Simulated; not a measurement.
Results of a calculation; reference values are marked as such.
All-electron atom: Zr+ in [Kr] 4d2 5s1 (the NIST ground configuration). Code: a radial shooting solver on a logarithmic mesh with Libxc functionals. Model: non-relativistic Kohn-Sham, PBE, spin-polarised, spherical densities, point nucleus; open shells are filled with parallel spins first (spin-orbit coupling, left out, can overturn this in heavy ions); relativity is left out, which matters for an element this heavy.

Unscreened Slater integrals over Kohn-Sham orbitals (hartree). They are taken over the spin-up orbitals. Empty in this configuration: 5p.

F0(5s,5s): 0.26200
F0(5s,4d): 0.30753
G2(5s,4d): 0.075706
F0(5s,4p): 0.32817
G1(5s,4p): 0.023931
F0(5s,4s): 0.33180
G0(5s,4s): 0.015321
F0(5s,5p): 0.23346
G1(5s,5p): 0.15025
F0(4d,4d): 0.43459
F2(4d,4d): 0.21374
F4(4d,4d): 0.13769
F0(4d,4p): 0.51295
F2(4d,4p): 0.23917
G1(4d,4p): 0.29032
G3(4d,4p): 0.17527
F0(4d,4s): 0.52846
G2(4d,4s): 0.20232
F0(4d,5p): 0.26094
F2(4d,5p): 0.087407
G1(4d,5p): 0.050024
G3(4d,5p): 0.038445
F0(4p,4p): 0.65206
F2(4p,4p): 0.34279
F0(4p,4s): 0.68478
G1(4p,4s): 0.46518
F0(4p,5p): 0.27374
F2(4p,5p): 0.058835
G0(4p,5p): 0.012430
G2(4p,5p): 0.015847
F0(4s,4s): 0.72348
F0(4s,5p): 0.27621
G1(4s,5p): 0.017679
F0(5p,5p): 0.21383
F2(5p,5p): 0.11517

Derived for the open shells (J is the average intra-shell exchange parameter used in DFT+U). 4d: Racah B = F2/49 - 5 F4/441 = 0.002801 hartree, C = 35 F4/441 = 0.01093 hartree, C/B = 3.90, F4/F2 = 0.644, J = (F2 + F4)/14 = 0.02510 hartree.

Run time: the calculation behind this took 0.18 s of wall time on one thread of AMD EPYC 7R43. The host was shared with other jobs, which can slow a run.
